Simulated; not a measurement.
Frontier orbitals of C2H5FTe, SMILES `CC(F)[TeH]`.

The species carries charge 0 and has multiplicity 1. Correlated methods include outer-core shells of Te, which these sets cover unevenly. Te takes the def2 core potential. The structure was optimised at the PBE0-D4/def2-TZVP level. Basis def2-TZVPP.

Orbital energies of one run (eV). Highest occupied ones, from the top: -8.87, -10.82, -12.52, -12.97, -14.28, -14.59, -16.27, -16.37, -17.70, -20.20, -21.95, -25.28, -36.23, -45.95. Empty: 1.19, 2.48, 3.62, 4.30, 4.79, 5.12.

Which functional gave them?
A. B97M-V
B. LC-ωPBE
C. revPBE
D. PBE

B. HOMO energies: LC-ωPBE -8.87, B97M-V -5.49, PBE -5.23, revPBE -5.17 eV.

LC-ωPBE has ω = 0.4 bohr⁻¹.

Wall time of a run on this molecule: PBE0-D4/def2-TZVP vibrational analysis, 2.1 min. It ran on 4 threads of virtual AMD Turin. Shared host; development build.
